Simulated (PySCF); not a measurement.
Compound: C₅H₆F₂.
SMILES with atom numbers: `[CH3:1][C:2]([F:3])([F:4])[C:5]1=[CH:6][CH2:7]1` (hydrogens: H8, H9, H10 on C1; H11 on C6; H12, H13 on C7)

Computed by this run: PySCF, PBE0-D3(BJ)/def2-SVP geometry optimisation, gas phase; density fitting, grid level 1; the optimiser is geomeTRIC in internal coordinates, started from a GFN2-xTB structure with every atom displaced at random (about 0.01 Å).

Step 0: E = -10694.9156 eV
```
atom  x, y, z in Å  |  force x, y, z in eV/Å
C1     -1.6867   -0.1173   -0.5219   -0.402   1.636   1.057
C2     -0.7695   -0.3422    0.6391   -0.038  -0.205   0.536
F3     -1.1311    0.4796    1.6782    0.270  -0.004  -0.455
F4     -0.9109   -1.6030    1.1237   -0.076  -0.162  -0.124
C5      0.6485   -0.1353    0.2783    0.330   0.589   0.215
C6      1.8793   -0.5296    0.2019   -0.523   0.272  -0.146
C7      1.6303    0.8534   -0.3019   -0.554  -0.327  -0.100
H8     -2.7150   -0.2555   -0.2043   -0.449  -0.209   0.208
H9     -1.4681   -0.7694   -1.3167    0.437  -1.117  -1.358
H10    -1.5998    0.9328   -0.8535    0.115  -0.230  -0.029
H11     2.6081   -1.2908    0.3534    0.599  -0.633   0.117
H12     1.9415    1.7092    0.2935    0.111   0.351   0.229
H13     1.5793    1.0513   -1.3802    0.179   0.039  -0.148
```

Question: Estimate the geometry and energy of step 1. (The exact step hangs on the optimiser's Hessian estimate; all steps are aligned on step 0, rigid shifts and turns removed.)

Answer: E = -10695.0013 eV, largest force 0.512 eV/Å
```
atom  x, y, z in Å  |  force x, y, z in eV/Å
C1     -1.7227   -0.1151   -0.5108    0.127  -0.340  -0.361
C2     -0.7688   -0.3372    0.6344    0.091   0.079  -0.131
F3     -1.0968    0.5115    1.6460   -0.065  -0.003   0.151
F4     -0.9100   -1.6012    1.1080    0.006   0.043   0.058
C5      0.6551   -0.1030    0.2813   -0.101  -0.135  -0.069
C6      1.8720   -0.5365    0.1874    0.101  -0.019   0.086
C7      1.6382    0.8710   -0.2849    0.019   0.056   0.059
H8     -2.7497   -0.2744   -0.1593   -0.042  -0.014   0.044
H9     -1.5042   -0.8244   -1.3350   -0.069   0.207   0.287
H10    -1.6214    0.9069   -0.8895    0.004   0.115  -0.013
H11     2.6057   -1.3251    0.3433   -0.063   0.039  -0.050
H12     1.9705    1.7217    0.3327   -0.007  -0.040  -0.022
H13     1.6378    1.0889   -1.3639   -0.001   0.011  -0.039
```

The energy changes by -0.0857 eV. The first-order estimate −F·Δx gives -0.2150 eV and the mean of the old and new forces, exact on a quadratic surface, -0.0891 eV. The step makes an angle of 66° with the force vector and moves no atom by more than 0.071 Å.

What follows is the cost of the whole optimisation. Time: 1.8 min of wall time; peak memory 0.54 GiB. Hardware: one thread, Arm Neoverse V2 (aarch64) (shared host).
